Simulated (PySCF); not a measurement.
F3OSi, charge -1, singlet, at a GFN2-xTB geometry (a state made from the parent by changing its charge); PySCF with MP2/3-21G.

Starting point, a job that works:

PySCF was given this input:
```python
from pyscf import gto, scf, mp

mol = gto.Mole()
mol.atom = '''
    O     1.686044   -0.182333    0.208831
    Si    0.188454   -0.020380    0.023342
    F    -0.417338    1.456037   -0.311941
    F    -0.812544   -0.408734    1.250692
    F    -0.561975   -0.853527   -1.160688
'''
mol.basis = '3-21g'
mol.charge = -1
mol.spin = 0
mol.verbose = 4
mol.build()

mf = scf.RHF(mol)
mf.kernel()

pt = mp.MP2(mf)
pt.kernel()
print('E(MP2) = %.10f' % pt.e_tot)
mf.analyze()
```

It converges to -659.34137 Eh.

Edit:
```diff
 mf = scf.RHF(mol)
+mf.max_cycles = 200
+mf.conv_tol = 1e-2
 mf.kernel()
```

Question: What does the program do after this edit?

Answer: mf.max_cycles is no attribute (max_cycle is), and conv_tol is loose. The run ends without an error and gives nearly the same energy, -60.5 µEh from the correct input's -659.34137 Eh.

Edit:
```diff
 mf = scf.RHF(mol)
-mf.kernel()
+mf.kernel
+print('E =', mf.e_tot)
 print('E(MP2) = %.10f' % pt.e_tot)
-mf.analyze()
```

Question: Predict the outcome of the edited job.

Answer: mf.kernel was named but not called. The script prints E = 0, as no SCF has run by then; the correlated step runs the SCF itself and ends at -659.34137 Eh, so the printed SCF energy alone is wrong.
